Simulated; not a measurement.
A structure relaxed at PBE-D4/def2-SVP, charge 0, singlet:

```tsv
atom	x (Å)	y (Å)	z (Å)
Ge1	2.413	-0.564	-1.246
C2	0.656	0.254	-0.998
C3	-2.504	0.586	1.294
C4	-1.380	0.323	0.713
C5	1.027	-0.648	0.128
C6	-0.213	0.049	0.109
```

(1) Give its formula and point group.

(2) Summarise the bond lengths by kind (pairs closer than 1.2 times the sum of covalent radii, bridged metal pairs left out).

## Answers

(1) the cluster GeC5. Point group C2v (tolerance 0.1 Å).

(2) 5 × C–C 1.29 to 1.49 Å; 2 × C–Ge 1.95 Å.

The restricted singlet is unstable towards broken spin symmetry in Hartree–Fock (as tested in another run); at PBE-D4/def2-SVP this wasn't settled. Another isomer (singlet) lies 0.23 eV lower at PBE0-D4/def2-TZVP; other spin states weren't run for this one.

Run time: the PBE-D4/def2-SVP relaxation behind this (6 atoms in its input) took 3 s of wall time on 4 threads of Arm Neoverse V2. The host was shared, so the time is rough. The program was a development build.
